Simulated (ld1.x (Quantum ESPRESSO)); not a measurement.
The numbers below are computed, except where a source is named.
# Pseudopotentials across the periodic table

Generated with ld1.x 7.5 (TM, RRKJ, ultrasoft, PAW), atompaw 4.2 or ONCVPSP 4.0.1. The cutoff is in Ry: for ld1.x and atompaw files where the sum of valence levels is converged to 10 mRy in a Bessel basis, for ONCV files where the hardest occupied wave has 1 mHa per electron of residual kinetic energy. The error is the largest all-electron minus pseudo excitation energy over each file’s own four to seven test configurations (ionisations up to +4, promotions, holes and added fractions of an electron), all of which were solved. The labels leave out finer settings (local radius, basis sizes, second energies), which also bear on the numbers. Spin-polarised tests are not counted. The rows are a selection from randomly drawn settings: files with unsolved tests, undetermined cutoffs or missed reference levels are left out.

A true bound ghost makes a file unfit for plane-wave use even where its test errors are small: the radial tests pick states by their node count and pass the ghost by.

| element | potential | cutoff (Ry) | largest error (meV) | bound ghosts |
| --- | --- | --- | --- | --- |
| Ca | RRKJ, PW91, fully relativistic, rc 2.35/1.20/3.25 (spd), local s, core correction no, reference 3p6 3d0 4s2 4p0 | 90 | -805 | none |
| Fe | ultrasoft, BP86, scalar-relativistic, rc 2.45/3.65/1.90 (spd), local smoothed, core correction yes, reference 3d6 4s1.75 4p0 | 30 | -69 | none |
| Br | PAW, PBEsol, scalar-relativistic, rc 1.35/1.75/1.00 (spd), local smoothed, core correction yes, reference 3d10 4s2 4p3.5 | 160 | -103 | s |
| At | TM, PBEsol, fully relativistic, rc 1.65/2.25/1.10 (spd), local s, core correction yes, reference 5d10 6s1.75 6p5.25 | 110 | -260 | none |

Question: Fill in the row for Fe: TM, LDA (PZ), fully relativistic, rc 2.05/1.80/1.50 (spd), local smoothed, core correction yes, reference 3d6 4s0.5 4p0.

Answer: cutoff 110 Ry, largest error -73 meV, bound ghosts: none.

Question: Fill in the row for Sn: TM, PW91, scalar-relativistic, rc 1.85/1.76 (sp), local smoothed, core correction no, reference 5s2 5p2.

Answer: cutoff 30 Ry, largest error +125 meV, bound ghosts: s, d.

Question: Fill in the row for Si: TM, Wu–Cohen, scalar-relativistic, rc 1.30/1.45/1.30 (spd), local s, core correction no, reference 3s2 3p2.

Answer: cutoff 45 Ry, largest error +76 meV, bound ghosts: none.

Timing: 7 timed runs behind this needed 1.2 to 7.3 s of wall time each (median 2.6 s), on one thread (processor not recorded).
